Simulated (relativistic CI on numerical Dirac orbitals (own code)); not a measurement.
# Inner-shell lines of Ir⁵¹⁺

Method of calculation: Dirac-Coulomb-Breit CI, separate exchange-only KLI orbitals for each configuration, QED by a radiative potential, unscaled Slater integrals (own radial code, finite nucleus).

Configuration list (outside the closed core 2s2 2p6 3s2 3p6): 1s2 3d8, 1s 3d8 4p. Levels of other configurations are missing.

The table holds the strongest lines. The upper levels have an inner-shell vacancy. Auger decay, open to those above the ionisation limit, is not computed, and radiative decays to configurations outside the model are missing too. Absolute energies can be off by a few tenths of a per cent, so close lines can change order. LS names give the leading component, which can be well under half, for lower levels too. Brackets number the levels in order of energy.

```tsv
E (eV)	Upper	Lower	A (s⁻¹)	gA (s⁻¹)
76257.4	1s 3d8 4p 3G°_5 [11]	1s2 3d8 3F_4 [1]	8.40e+14	9.24e+15
76260.9	1s 3d8 4p 3H°_5 [27]	1s2 3d8 1G_4 [6]	8.60e+14	9.46e+15
76261.7	1s 3d8 4p 5G°_4 [20]	1s2 3d8 3F_3 [4]	8.32e+14	7.49e+15
76268.0	1s 3d8 4p 3G°_3 [34]	1s2 3d8 1G_4 [6]	8.79e+14	6.15e+15
76399.9	1s 3d8 4p 3G°_5 [39]	1s2 3d8 3F_4 [1]	1.80e+15	1.98e+16
76401.9	1s 3d8 4p 3P°_2 [49]	1s2 3d8 1D_2 [2]	1.35e+15	6.77e+15
76402.1	1s 3d8 4p 3F°_3 [76]	1s2 3d8 1G_4 [6]	8.95e+14	6.26e+15
76402.5	1s 3d8 4p 3F°_4 [42]	1s2 3d8 3F_4 [1]	1.52e+15	1.37e+16
76402.6	1s 3d8 4p 3D°_3 [43]	1s2 3d8 3F_4 [1]	1.22e+15	8.55e+15
76402.6	1s 3d8 4p 3D°_3 [50]	1s2 3d8 1D_2 [2]	1.55e+15	1.08e+16
76405.3	1s 3d8 4p 3P°_2 [73]	1s2 3d8 3P_2 [5]	1.32e+15	6.60e+15
76405.7	1s 3d8 4p 3D°_3 [75]	1s2 3d8 3P_2 [5]	1.21e+15	8.48e+15
76405.8	1s 3d8 4p 3D°_2 [65]	1s2 3d8 3F_3 [4]	1.65e+15	8.27e+15
76405.8	1s 3d8 4p 1H°_5 [84]	1s2 3d8 1G_4 [6]	1.48e+15	1.63e+16
76405.8	1s 3d8 4p 3G°_4 [66]	1s2 3d8 3F_3 [4]	1.64e+15	1.47e+16
76407.0	1s 3d8 4p 3F°_3 [67]	1s2 3d8 3F_3 [4]	1.34e+15	9.39e+15
76407.7	1s 3d8 4p 3D°_2 [86]	1s2 3d8 3P_1 [7]	1.37e+15	6.86e+15
76411.2	1s 3d8 4p 1G°_4 [89]	1s2 3d8 1G_4 [6]	1.37e+15	1.23e+16
76411.7	1s 3d8 4p 3F°_2 [96]	1s2 3d8 3F_2 [8]	1.39e+15	6.96e+15
76412.8	1s 3d8 4p 3G°_3 [97]	1s2 3d8 3F_2 [8]	1.61e+15	1.13e+16
```

The calculation behind this needed 0.09 s on one thread (processor not recorded).
